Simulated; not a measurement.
An input meant for CoO3F3H6⁻ (charge -1, quartet; atoms displaced at random, 0.15 Å in each coordinate).

```yaml
crystal:
  periodic: [false, false, false]
  atoms:
    - {symbol: Co, position_ang: [0.293682, 0.214614, -0.254907]}
    - {symbol: F, position_ang: [-0.631762, 0.522575, 1.542572]}
    - {symbol: F, position_ang: [-0.384909, -1.095705, -1.637059]}
    - {symbol: F, position_ang: [2.106072, -0.460609, 0.038565]}
    - {symbol: O, position_ang: [-2.815616, -0.160208, -0.144950]}
    - {symbol: H, position_ang: [-2.352207, -0.004394, 0.608746]}
    - {symbol: H, position_ang: [-2.333091, -0.370214, -0.599725]}
    - {symbol: O, position_ang: [0.646045, 2.273273, -0.091559]}
    - {symbol: H, position_ang: [1.950326, 2.141506, 0.094424]}
    - {symbol: H, position_ang: [0.238494, 2.008725, 0.774718]}
    - {symbol: O, position_ang: [0.601657, -2.292372, -0.083040]}
    - {symbol: H, position_ang: [1.686202, -1.798528, 0.100407]}
    - {symbol: H, position_ang: [-0.120481, -2.111363, -0.662839]}
basis:
  gaussian: {orbitals: def2-TZVPP}
total_charge: -1
magnetization: {spin_polarized: true, initial_magnetization: 3}
hamiltonian: {xc: {name: wB97X-V}}
scf: {lower_state_search: off}
relax: {f_tol: 0.001, max_steps: 3}
output: {forces: true}
```

```sh
$ dft run in.yaml --threads 4 --pin off --events-out ev --progress --plain --max-ram 8704MiB
```

Shortened log:

```
Functional definition: wB97X-V
1816 factors; their error is unknown
370 factors; integrals over basis functions are off by at most 2.1e-6 eV
mean field evaluation 1: about -52004.2142 eV, gradient 5.1e1 eV
mean field evaluation 2: about -52003.5116 eV, gradient 5.7e1 eV
mean field evaluation 4: about -52013.0134 eV, gradient 3.6e0 eV
mean field evaluation 8: about -52013.1148 eV, gradient 3.9e-1 eV
mean field evaluation 16: about -52013.2488 eV, gradient 6.7e-2 eV
mean field evaluation 32: about -52013.2506 eV, gradient 5.5e-3 eV
mean field -52013.25058367 eV, -1911.4517031023 hartree, gradient 2.2e-6 eV, S^2 3.754350; 0 other end points of the search recorded, 0 dependent functions left out
reference -52013.25058158 eV, -1911.4517030257 hartree; 44, 41 occupied and 290, 293 virtual orbitals, 1816 factors
relax step   1: F+E_penalty+E_count = -52013.25058367 eV  Δ(F+E_penalty+E_count) = +0.000e0 eV  max|allowed force component| = 2.800e1 eV/Å  Δτ_max = 0.0000 Å  (75 SCF iters, accepted)
1816 factors; their error is unknown
370 factors; integrals over basis functions are off by at most 1.8e-6 eV
mean field -52020.33672134 eV, -1911.7121138586 hartree, gradient 2.9e-6 eV, S^2 3.754170; 0 other end points of the search recorded, 0 dependent functions left out
reference -52020.33671932 eV, -1911.7121137842 hartree; 44, 41 occupied and 290, 293 virtual orbitals, 1816 factors
relax step   2: F+E_penalty+E_count = -52020.33672134 eV  Δ(F+E_penalty+E_count) = -7.086e0 eV  max|allowed force component| = 3.798e0 eV/Å  Δτ_max = 0.1932 Å  (58 SCF iters, accepted)
1816 factors; their error is unknown
370 factors; integrals over basis functions are off by at most 1.6e-6 eV
mean field -52021.05865742 eV, -1911.7386445203 hartree, gradient 4.1e-6 eV, S^2 3.754160; 0 other end points of the search recorded, 0 dependent functions left out
reference -52021.05865542 eV, -1911.7386444465 hartree; 44, 41 occupied and 290, 293 virtual orbitals, 1816 factors
relax step   3: F+E_penalty+E_count = -52021.05865742 eV  Δ(F+E_penalty+E_count) = -7.219e-1 eV  max|allowed force component| = 1.814e0 eV/Å  Δτ_max = 0.1941 Å  (60 SCF iters, accepted)
Error: geometry relaxation did not converge after 3 steps: max|allowed force component| = 1.81e0 eV/Å (threshold 1.0e-3). Raise `relax.max_steps` over both its present limit and 3, loosen `relax.f_tol`, or start from a geometry closer to equilibrium. Where this run's directory can be resumed (`checkpoint.write`), a resume goes on for up to `relax.max_steps` more
```

(1) What is wrong with this run?

## Answers

(1) The relaxation is allowed too few steps for its threshold. The SCF steps converged, but the relaxation ran out of steps.

Time and hardware: the calculation behind this (13 atoms in its input) lasted 90 s of wall time on 4 threads of Intel Xeon Platinum 8488C. The host was shared, and the program was a development build.
